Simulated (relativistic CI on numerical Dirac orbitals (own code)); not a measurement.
## What each ingredient does to the levels of U⁶⁺

Base calculation: Dirac-Coulomb-Breit CI, orbitals from a KLI potential per configuration, a model potential for QED, unscaled Slater integrals.

CI space (outside the closed core [Xe] 4f14 5d10): 6s2 6p6, 6s2 6p5 5f, 6s2 6p5 6d, 6s2 6p5 6f, 6s 6p6 6d, 6s2 6p5 7s, 6s2 6p5 6g, 6s2 6p5 7p, 6s 6p6 5f, 6s 6p6 6f, 6p6 5f2, 6p5 5f3, 6p5 5f2 6d, 6p5 5f2 6f, 6p5 5f2 7s, 6p5 5f2 6g. Double excitations out of closed p, d and f shells are left out; levels of such configurations are missing from the list, as are those of other unlisted configurations, and high levels can miss mixing partners.

The lowest level and the first level of each name with at least 55 % of one term (blank where a level has no safe partner in the second run):

| Level | Base (cm⁻¹) | Shift (cm⁻¹) |
| --- | --- | --- |
| 6s2 6p6 1S_0 | 0.0 | 0.0 |
| 6s2 6p5 5f 3D_1 | 91120.0 | -1172.8 |
| 6s2 6p5 5f 3D_2 | 98071.5 | -1173.9 |
| 6s2 6p5 5f 3G_4 | 101172.0 | -1178.8 |
| 6s2 6p5 5f 3G_5 | 104722.2 | -1179.1 |
| 6s2 6p5 5f 1F_3 | 110968.8 | -1177.4 |
| 6s2 6p5 5f 3F_4 | 117884.9 | -1178.7 |
| 6s2 6p5 5f 1D_2 | 120845.6 | -1172.7 |
| 6s2 6p5 5f 3G_3 | 191431.9 | -1176.9 |
| 6s2 6p5 6d 3P°_0 | 196883.8 | +2332.5 |
| 6s2 6p5 6d 3P°_1 | 202590.7 | +2338.2 |
| 6s2 6p5 6d 3F°_3 | 210353.5 | +2323.3 |
| 6s2 6p5 6d 3F°_4 | 213483.9 | +2320.7 |
| 6s2 6p5 6d 1D°_2 | 219425.5 | +2338.0 |

At this charge configurations can still be misplaced by up to about 7 % of their energy. Levels and lines within the n = 5 or 6 shells can be off by up to 10 % or somewhat more, and those that change n by about 2 %, since core polarisation is missing. Levels that differ in their count of f electrons can be misplaced by several ten thousand cm⁻¹, since the correlation energy of f electrons is missing or only estimated; rates across such gaps can be off by orders of magnitude.

Question: One thing was changed in a second run, which moved the levels as shown. Which?
A. one mean potential for all configurations
B. configuration mixing switched off
C. QED terms removed
D. Breit term removed
E. P86 correlation estimate

Answer: E. P86 correlation estimate. A correlation estimate moves all levels of a configuration together before mixing; mixed levels move by a weighted share.

LS names give the leading component of a level, which can be under half, so a name can repeat, a term be missing and a line seem to break the LS rules.

Two timed runs behind this took 2.2 s of wall time each, on one thread of Intel Xeon 6975P-C (Granite Rapids). The hosts were shared with other jobs, which can slow a run.
